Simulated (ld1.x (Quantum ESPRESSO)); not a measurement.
## Plane-wave convergence, TM potential for Zr (Z = 40)

* Element: zirconium (Zr)
* Generator: ld1.x (Quantum ESPRESSO) 7.5
* Type: norm-conserving Troullier–Martins (Kleinman–Bylander form)
* Functional: PBE
* Relativity: scalar-relativistic
* Frozen core: [Ar] 3d10 4s2
* Valence charge: 10
* Reference configuration: 4p6 4d2.5 5s1.5 5p0
* Partial waves: 4p (bound): rc 2.35 bohr; 4d (bound): rc 1.65 bohr; 5s (bound): rc 2.70 bohr
* Local potential: the s channel
* Core correction: none

The pseudo-atom Hamiltonian at the reference potential is diagonalised in spherical Bessel functions j_l(qr) that vanish at 20 bohr, with q² up to the cutoff. All-electron valence levels (Ry): 4p -2.3087, 5p -0.0961, 4d -0.2139, 5s -0.3027.

Q: How do the lowest levels (Ry) of each channel move with the cutoff, and are there ghosts?

A:

| cutoff (Ry) | p #1 | p #2 | p #3 | d #1 | s #1 | s #2 | f #1 | Σ f·Δε (mRy) |
| --- | --- | --- | --- | --- | --- | --- | --- | --- |
| 8 | -1.8354 | -0.0659 | 0.0555 | 0.0063 | -0.3008 | 0.0016 | 0.0994 | 3393.1 |
| 10 | -2.0766 | -0.0689 | 0.0544 | -0.0199 | -0.3019 | 0.0014 | 0.0994 | 1878.7 |
| 12 | -2.2107 | -0.0700 | 0.0540 | -0.0654 | -0.3023 | 0.0014 | 0.0994 | 959.9 |
| 15 | -2.2891 | -0.0705 | 0.0539 | -0.1150 | -0.3023 | 0.0014 | 0.0994 | 365.3 |
| 18 | -2.3037 | -0.0707 | 0.0538 | -0.1691 | -0.3024 | 0.0013 | 0.0994 | 142.9 |
| 21 | -2.3077 | -0.0707 | 0.0538 | -0.1897 | -0.3026 | 0.0013 | 0.0994 | 66.9 |
| 30 | -2.3085 | -0.0708 | 0.0538 | -0.2100 | -0.3026 | 0.0013 | 0.0994 | 11.4 |
| 35 | -2.3086 | -0.0708 | 0.0538 | -0.2129 | -0.3026 | 0.0013 | 0.0994 | 3.4 |
| 40 | -2.3087 | -0.0708 | 0.0537 | -0.2137 | -0.3027 | 0.0013 | 0.0994 | 1.0 |
| 45 | -2.3087 | -0.0708 | 0.0537 | -0.2138 | -0.3027 | 0.0013 | 0.0994 | 0.3 |
| 50 | -2.3087 | -0.0708 | 0.0537 | -0.2139 | -0.3027 | 0.0013 | 0.0994 | 0.0 |
| 400 | -2.3087 | -0.0708 | 0.0537 | -0.2139 | -0.3027 | 0.0013 | 0.0994 | 0.0 |

Result: no extra level below or beside the all-electron valence levels (p, d, s, f tested); 10 mRy is reached at 35 Ry and 1 mRy at 40 Ry.

Its largest configuration-test error is -1086 meV.

Timing: the calculation behind this took 4.7 s (wall time) on one thread (processor not recorded).
